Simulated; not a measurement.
Polarisabilities and homonuclear dispersion coefficients (atomic units). Method: scalar-relativistic Kohn-Sham, LDA (Slater exchange, VWN5 correlation), spin-polarised, spherical densities, finite nucleus; open shells are filled with parallel spins first (spin-orbit coupling, left out, can overturn this in heavy ions); Fermi nuclear charge, rms radius of each element as measured or else 0.836 A^(1/3) + 0.57 fm; computed with a radial shooting solver on a logarithmic mesh with Libxc functionals. Response by self-consistent Sternheimer equations with the Hartree and adiabatic LDA kernel, the relativistic mass of each level held fixed and spin-orbit coupling left out. For heavy and open-shell atoms this level of theory can miss by tens of per cent. "Uncoupled" leaves out the induced potential. Quadrupole and octupole values are given only where no p, d or f shell is open.

species      configuration  alpha1 (bohr^3)  alpha1, uncoupled  alpha2 (bohr^5)  alpha3 (bohr^7)     C6      C8  recommended alpha1
Zr+           [Kr] 4d2 5s1            53.51              81.81                -                -  446.9       -                   -
Sn2+         [Kr] 4d10 5s2            14.37              27.31            52.71            377.2  80.62    1744                   -
Sn+      [Kr] 4d10 5s2 5p1            25.99              43.74                -                -  198.9       -                   -
Bi                [Hg] 6p3            54.84              81.45                -                -  660.0       -            48 +/- 4
Ni+               [Ar] 3d9            9.230              12.54                -                -  32.41       -                   -
P3+               [Ne] 3s2            6.412              10.83            13.41            45.28  15.84   213.7                   -
Ra+               [Rn] 7s1            94.58              127.4             2670            29820   1055  103100                   -
Bh       [Rn] 5f14 6d5 7s2            51.91              108.3                -                -  663.6       -            38 +/- 4

Recommended values: Schwerdtfeger and Nagle, table of static dipole polarisabilities (2023 update), measured or computed.

Time and hardware: 8 timed runs behind this took 0.73 to 5.2 s of wall time each (median 2.5 s), on one thread (processor not recorded).
